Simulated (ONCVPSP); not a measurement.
# Building the ONCV potential for Zr (PBE, scalar-relativistic).

The input file (ONCVPSP 4.0.1):

```
# ATOM AND REFERENCE CONFIGURATION
# atsym  z   nc   nv     iexc    psfile
  Zr 40.00    8    2        4      upf
#
#   n    l    f
    1    0    2.00
    2    0    2.00
    2    1    6.00
    3    0    2.00
    3    1    6.00
    3    2   10.00
    4    0    2.00
    4    1    6.00
    4    2    2.00
    5    0    1.00
#
# PSEUDOPOTENTIAL AND OPTIMIZATION
# lmax
    2
#
#   l,   rc,      ep,       ncon, nbas, qcut
    0    2.30    0.00    4    9    3.20
    1    2.10    0.12    4    8    4.50
    2    2.50    0.00    3    8    5.30
#
# LOCAL POTENTIAL
# lloc, lpopt,  rc(5),   dvloc0
    4    3    1.90    0.00
#
# VANDERBILT-KLEINMAN-BYLANDER PROJECTORs
# l, nproj, debl
    0    2    2.90
    1    1    3.30
    2    3    1.90
#
# MODEL CORE CHARGE
# icmod, fcfact, rcfact
    0    0.00    0.00
#
# LOG DERIVATIVE ANALYSIS
# epsh1, epsh2, depsh
   -2.00    5.00    0.02
#
# OUTPUT GRID
# rlmax, drl
    6.00    0.01
#
# TEST CONFIGURATIONS
# ncnf
    4
# nvcnf
#   n    l    f
    2
    4    2    2.00
    5    0    2.00
#
    2
    4    2    2.00
    5    0    0.00
#
    2
    4    2    1.00
    5    0    0.00
#
    2
    4    2    2.00
    5    0    1.50
#
```

Command:

```bash
oncvpsp.x < Zr.dat > Zr.out
```

Output (shortened: citation, most of the input echo, consistency checks and plot data are left out):

```
ONCVPSP  (Optimized Norm-Conservinng Vanderbilt PSeudopotential)
scalar-relativistic version 4.0.1

#   n    l    f        energy (Ha)
    1    0    2.00    -6.5530966E+02
    2    0    2.00    -9.1010554E+01
    2    1    6.00    -8.1184340E+01
    3    0    2.00    -1.5120672E+01
    3    1    6.00    -1.1919307E+01
    3    2   10.00    -6.6658131E+00
    4    0    2.00    -2.2483120E+00
    4    1    6.00    -1.4384223E+00
    4    2    2.00    -3.6685036E-01
    5    0    1.00    -3.6546398E-01

Reference configufation results
  iterations    23
  all-electron total energy (Ha)   -3.59826868D+03

Begin loop to  construct optimized pseudo wave functions
and semi-local pseudopoentials for all angular momenta

   Wellstate for l =  0  n =  7
     eigenvalue =   2.5345
     asymptotic potential =   3.0345
     half-point radius =  3.8438

Calculating optimized projector #   1

 for l=   0

    Fraction of norm inside rc  0.142905
    Optimizing pswf for qcut=   3.20 a_B^-1,  ecut=   5.11 Ha

optimize: ERROR ps0norm > uunorm, code will stop
```

The run stopped because the continuity conditions at rc already need more norm inside rc than the all-electron wave has, so norm conservation cannot be met.

The run took about 0.31 s on one core of a shared server CPU.
